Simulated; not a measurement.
Hs+, 107 electrons, occupied as [Rn] 5f14 6d5 7s2. Calculated with a radial shooting solver on a logarithmic mesh with Libxc functionals: scalar-relativistic Kohn-Sham, r2SCAN, spin-polarised, spherical densities, finite nucleus; open shells are filled with parallel spins first (spin-orbit coupling, left out, can overturn this in heavy ions); meta-GGA in the generalised Kohn-Sham scheme; Fermi nuclear charge, rms radius 5.97 fm (estimated from 0.836 A^(1/3) + 0.57 fm); hard spherical wall at 2.5 bohr.

Radial electron density D(r) = 4 pi r^2 rho(r):

r (bohr)  D(r) (e/bohr)  spin D(r)
0.002088          107.0  -0.000406
0.002392          118.3  -0.000443
0.00274           129.4  -0.000480
0.003139          140.1  -0.000517
0.003597          149.7  -0.000553
0.004121          157.7  -0.000592
0.004721          163.5  -0.000636
0.005409          166.7  -0.000693
0.006197          166.9  -0.000771
0.0071            164.2  -0.000879
0.008134          159.1   -0.00102
0.009319          152.6   -0.00120
0.01068           146.2   -0.00135
0.01223           142.0   -0.00138
0.01401           142.0   -0.00103
0.01606           148.0   0.000132
0.01839           160.4    0.00291
0.02107           178.1    0.00854
0.02414           197.7     0.0188
0.02766           214.5     0.0360
0.03169           223.3     0.0628
0.0366            220.5      0.104
0.04193           207.4      0.154
0.04804           190.3      0.213
0.05504           178.2      0.269
0.06306           178.9      0.306
0.07224           193.1      0.303
0.08277           212.1      0.245
0.09483           221.9      0.139
0.1086            212.2     0.0209
0.1245            185.8    -0.0416
0.1426            158.6     0.0153
0.1634            147.8      0.200
0.1872            156.5      0.422
0.2144            169.5      0.522
0.2457            166.2      0.399
0.2815            140.0      0.131
0.3225            103.6    -0.0166
0.3695            76.12      0.194
0.4233            66.27      0.715
0.4849            67.35       1.14
0.5556            67.21       1.03
0.6417            59.67      0.370
0.7351            48.27     -0.184
0.8422            37.35     0.0101
0.9649            28.99       1.20
1.105             23.03       3.02
1.267             18.73       4.71
1.451             15.34       5.47
1.662             11.89       4.88
1.905             7.457       3.11
2.182             2.511       1.02

D(r) has 5 maxima, at r = 0.00586, 0.0330, 0.0956, 0.225, 0.521 bohr, and minima at 0.0131, 0.0587, 0.163, 0.437 bohr, inside which lie 1.79, 10.59, 30.27, 62.94 electrons.

The run behind this took 0.3 s of wall time on one thread of Arm Neoverse V2. The host was shared, so the time is rough.
